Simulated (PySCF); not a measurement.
This PySCF input asks for the NMR shieldings of `BC(=C)C[SiH3]`, C₃H₉BSi; the geometry comes from GFN2-xTB.

```python
import basis_set_exchange as bse
import numpy as np
from pyscf import gto, dft
from pyscf.prop import nmr

atoms = """
B    -1.613881   -1.054057   -0.226127
C    -0.800657    0.189709    0.201184
C    -1.253728    1.428817   -0.037323
C     0.535016    0.009224    0.859325
Si    1.886498   -0.317085   -0.444979
H    -2.663405   -0.921773   -0.724988
H    -1.194618   -2.130597   -0.039471
H    -0.699869    2.313235    0.246363
H    -2.198058    1.600990   -0.525797
H     0.801962    0.896492    1.437556
H     0.497280   -0.833535    1.549778
H     1.563485   -1.512944   -1.224315
H     1.974779    0.839734   -1.340132
H     3.164520   -0.508681    0.246760
"""
names = dict.fromkeys(["B", "C", "Si", "H"], "pcSseg-1")
basis = {el: gto.basis.parse(bse.get_basis(n, elements=[el], fmt="nwchem")) for el, n in names.items()}
mol = gto.M(atom=atoms, basis=basis, charge=0, verbose=0)
mf = dft.RKS(mol, xc="PBE0")
mf.grids.level = 2
mf.grids.alignment = dft.numint.BLKSIZE   # the property module wants whole blocks of grid points
mf.conv_tol = 1e-9
mf.kernel()

calc = nmr.RKS(mf)   # GIAO
C = mf.mo_coeff
Co = C[:, mf.mo_occ > 0]
resp = mf.gen_response(singlet=True, hermi=2)
def vind(x):   # induced exchange potential for any number of trial vectors
    d = np.einsum("pi,xij,qj->xpq", C, 2 * x.reshape(-1, C.shape[1], Co.shape[1]), Co, optimize=True)
    return np.einsum("xpq,pi,qj->xij", resp(d - d.transpose(0, 2, 1)), C, Co, optimize=True).ravel()
mo1, _ = nmr.rhf.solve_mo1(calc, with_cphf=vind)
sigma = calc.kernel(mo1)
for i, s in enumerate(sigma):   # ppm
    w = np.linalg.eigvalsh((s + s.T) / 2)
    print("%2d %-2s iso %8.1f  s11 %8.1f  s22 %8.1f  s33 %8.1f" % (i, mol.atom_pure_symbol(i), w.mean(), *w))
```

Problem. What are the results?

Solution. 
```
 0 B  iso     24.8  s11    -27.4  s22    -17.6  s33    119.3
 1 C  iso     23.0  s11    -94.3  s22    -18.6  s33    181.8
 2 C  iso     31.2  s11    -78.2  s22     32.6  s33    139.4
 3 C  iso    160.9  s11    140.6  s22    153.1  s33    188.9
 4 Si iso    414.1  s11    371.1  s22    406.1  s33    465.1
 5 H  iso     24.8  s11     19.2  s22     27.4  s33     27.8
 6 H  iso     24.6  s11     17.7  s22     27.2  s33     28.9
 7 H  iso     24.9  s11     20.5  s22     24.9  s33     29.3
 8 H  iso     25.3  s11     22.4  s22     25.0  s33     28.5
 9 H  iso     29.6  s11     26.1  s22     28.6  s33     34.2
10 H  iso     29.4  s11     26.4  s22     27.1  s33     34.8
11 H  iso     27.9  s11     24.7  s22     26.5  s33     32.5
12 H  iso     28.1  s11     24.9  s22     26.8  s33     32.7
13 H  iso     27.6  s11     24.6  s22     25.0  s33     33.1
```

These numbers come from an equivalent density-fitted implementation of the same equations, which agrees with the script to about 0.01 ppm for H and up to a few tenths of a ppm for heavy atoms, so last digits may differ.

Size and cost of the density-fitted run: 137 basis functions, 23 s wall time on 1 thread of an Arm Neoverse N1, shared host; peak memory 0.66 GiB.
